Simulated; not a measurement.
Consider the ligand exchange at the In–F bond: `[CH3][In]([F])[SH]` + H₂S → `[CH3][In]([SH])[SH]` + H–F.

Program: an electronic-structure code. Geometries: PBE0-D4/def2-TZVP. ΔE: electronic, gas phase. CCSD(T)/CBS adds triple-zeta CCSD(T) − MP2 to the extrapolated MP2 energy (def2 sets, frozen cores). This one scheme is used for every species. Functionals use def2-TZVPP. HSE06 is defined as in plane-wave codes. def2 core potentials past Kr. For In outer-core shells are correlated without core-valence functions, which leaves a few kJ/mol of doubt a bond. Each species was taken in one conformer, which may not be the lowest.

```tsv
level	ΔE (kcal/mol)	difference from CCSD(T)/CBS
LDA (SPW92)	-6.0	0.1
r2SCANh-D4	-4.8	1.3
BHLYP-D4	-5.2	0.9
ωB97M-V	-4.4	1.7
revPBE	-3.1	3.0
BLYP	-0.3	5.8
HSE06	-5.9	0.2
LC-ωPBE	-2.7	3.4
MP2/def2-SVP	-2.9	3.2
MP2/CBS(def2)	-7.9	-1.8
CCSD(T)/CBS	-6.1	0
```

Largest T1 diagnostic among the species: 0.014.

From r2SCAN to r2SCAN0 (25 % exact exchange), in def2-TZVPP and without D4, ΔE moves by −1.9 kcal/mol. In def2-TZVPP, CCSD(T) changes the Hartree–Fock value by −2.8 kcal/mol (the triples alone add −0.4 kcal/mol) and MP2 changes it by −4.6 kcal/mol. The D4 term adds −1.7 kcal/mol with B3LYP and −1.0 kcal/mol with PBE0; it sums over pairs of atoms, weighted by their polarisabilities, and B3LYP, whose exchange is more repulsive, gets the larger term.

B3LYP here is the variant with VWN-RPA as its local correlation; programs differ in this.

CCSD(T)/CBS has its own doubt, a few kJ/mol and more with outer-core shells, so smaller differences from it don't rank the levels.

Wall-clock times of runs on species here (2 to 9 atoms): PBE0-D4/def2-TZVPP single point (4 runs), 0.15 to 3.8 s each on 2 to 4 threads; LC-wPBE/def2-TZVPP single point (2 runs), 1.9 to 4.3 s each on 4 threads; wB97M-V/def2-TZVPP single point (4 runs), 0.55 to 14 s each on 2 to 4 threads; PBE0-D4/def2-TZVP vibrational analysis (4 runs), 1.2 s to 2.8 min each on 2 to 4 threads. They ran on Arm Neoverse V1 or Intel Xeon Platinum 8375C (where recorded). Some hosts were shared, and the program was a development build.
